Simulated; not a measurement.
Problem. Sg4+, configuration [Rn] 5f14 6d2. All-electron calculation, scalar-relativistic Kohn-Sham, r2SCAN, spin-polarised, spherical densities, finite nucleus; open shells are filled with parallel spins first (spin-orbit coupling, left out, can overturn this in heavy ions); meta-GGA in the generalised Kohn-Sham scheme; Fermi nuclear charge, rms radius 5.97 fm (estimated from 0.836 A^(1/3) + 0.57 fm). Program: a radial shooting solver on a logarithmic mesh with Libxc functionals. Some entries of the table are withheld. Estimate them.

orbital,occ.,eigenvalue (hartree),r(max) (bohr),<r> (bohr)
1s down,1,-6097.136,0.006074,0.01087
1s up,1,-6097.135,0.006074,0.01087
2s up,1,-1211.321,0.03812,0.04557
2s down,1,-1211.318,0.03812,0.04557
2p up,3,-944.3543,0.03432,0.04465
2p down,3,-944.3515,0.03432,0.04465
3s up,1,-321.1055,0.1093,0.1183
3s down,1,-321.1054,0.1093,0.1183
3p up,3,-249.0470,0.1160,0.1262
3p down,3,-249.0469,0.1160,0.1262
3d up,5,-199.8795,0.09582,0.1160
3d down,5,-199.8779,0.09582,0.1160
4s up,1,-90.02010,0.2424,0.2529
4s down,1,-90.01836,0.2424,0.2529
4p up,3,-66.58959,0.2664,0.2792
4p down,3,-66.58845,0.2664,0.2792
4d up,5,-47.76374,0.2690,0.2884
4d down,5,-47.76203,0.2690,0.2884
4f up,7,-29.51330,0.2286,0.2763
4f down,7,-29.51154,0.2286,0.2762
5s up,1,-23.00437,0.4887,0.5077
5s down,1,-22.99842,0.4887,0.5077
5p up,3,-15.40505,0.5521,0.5803
5p down,3,-15.40063,0.5522,0.5804
5d up,5,-8.74229,0.6103,0.6620
5d down,5,-8.73910,0.6104,0.6619
6s up,1,-4.89545,1.001,(1)
6s down,1,-4.87387,0.9993,(2)
6p up,3,(3),1.216,1.349
6p down,3,(4),1.209,1.336
5f up,7,-2.61789,0.7018,0.8586
5f down,7,-2.60621,0.7015,0.8529
6d up,2,-1.50207,1.611,(5)
6d down,0,-1.41246,1.589,(6)

Solution. 
(1) 6s up <r> (bohr): 1.083
(2) 6s down <r> (bohr): 1.078
(3) 6p up eigenvalue (hartree): -3.01804
(4) 6p down eigenvalue (hartree): -2.96457
(5) 6d up <r> (bohr): 1.867
(6) 6d down <r> (bohr): 1.856

Time and hardware: the run behind this took 0.32 s of wall time on one thread (processor not recorded).
